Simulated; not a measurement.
## Which is lower?

The two ends of one reaction step of CH4ClGaO, singlet (PBE0-D4/def2-TZVP).

A:

Ga1  (-1.082, 0.398, -1.669)
C2  (0.630, -0.325, 0.997)
O3  (-1.534, -1.167, -1.894)
H4  (0.096, -1.092, 0.432)
Cl5  (-0.557, 2.403, -1.458)
H6  (-0.067, 0.424, 1.377)
H7  (1.382, 0.157, 0.371)
H8  (1.130, -0.798, 1.843)
(Å)

B:

Ga1  (-0.397, 0.248, -0.642)
C2  (0.703, 0.178, 0.965)
O3  (-1.219, -1.106, -1.453)
H4  (-1.086, -1.954, -1.026)
Cl5  (-0.754, 2.093, -1.668)
H6  (0.261, 0.812, 1.735)
H7  (1.698, 0.567, 0.741)
H8  (0.794, -0.839, 1.347)
(Å)

Basis: def2-TZVPP; cores frozen in the correlated methods. Filled d shells of the heavier atoms are correlated. The def2 sets are not built for correlating such inner shells, so the correlated values are less sure here. B3LYP uses VWN-RPA correlation.

Task: Which structure is lower at CCSD(T), and by how much? (To be estimated.)

Result: The calculation gives: B, by 206.2 kJ/mol (electronic energy, against the other). By their contacts, A is a complex of GaClO + CH₄ and B is CH₄ClGaO ([CH3][Ga]([OH])[Cl]).

All methods give the same order:

```json
{"method": "SPW92", "E(B) − E(A) (kJ/mol)": "-208.9"}
{"method": "PBE-D4", "E(B) − E(A) (kJ/mol)": "-180.9"}
{"method": "BLYP-D4", "E(B) − E(A) (kJ/mol)": "-165.7"}
{"method": "r2SCAN-D4", "E(B) − E(A) (kJ/mol)": "-201.3"}
{"method": "B97M-V", "E(B) − E(A) (kJ/mol)": "-192.5"}
{"method": "PBE0-D4", "E(B) − E(A) (kJ/mol)": "-215.9"}
{"method": "B3LYP-D4", "E(B) − E(A) (kJ/mol)": "-196.5"}
{"method": "r2SCAN0-D4", "E(B) − E(A) (kJ/mol)": "-228.1"}
{"method": "BHLYP-D4", "E(B) − E(A) (kJ/mol)": "-233.0"}
{"method": "CAM-B3LYP-D4", "E(B) − E(A) (kJ/mol)": "-214.7"}
{"method": "wB97X-V", "E(B) − E(A) (kJ/mol)": "-220.2"}
{"method": "wB97M-V", "E(B) − E(A) (kJ/mol)": "-218.8"}
{"method": "B2PLYP", "E(B) − E(A) (kJ/mol)": "-190.1"}
{"method": "PBE-QIDH", "E(B) − E(A) (kJ/mol)": "-222.0"}
{"method": "RPA on PBE", "E(B) − E(A) (kJ/mol)": "-187.1"}
{"method": "HF", "E(B) − E(A) (kJ/mol)": "-260.7"}
{"method": "MP2", "E(B) − E(A) (kJ/mol)": "-195.2"}
{"method": "CCSD", "E(B) − E(A) (kJ/mol)": "-221.4"}
{"method": "CCSD(T)", "E(B) − E(A) (kJ/mol)": "-206.2"}
```

No T1 diagnostic of these runs exceeds 0.021.

Labels in which every atom is bracketed show which atoms are joined, not bond orders.

For scale, one of the runs: CCSD(T)/def2-TZVPP, 208 basis functions (an equivalent command: `dft run in.yaml --threads 4`). Time: 85 s of wall clock on 4 CPU threads; the host was shared. Peak host memory: 2.8 GiB.
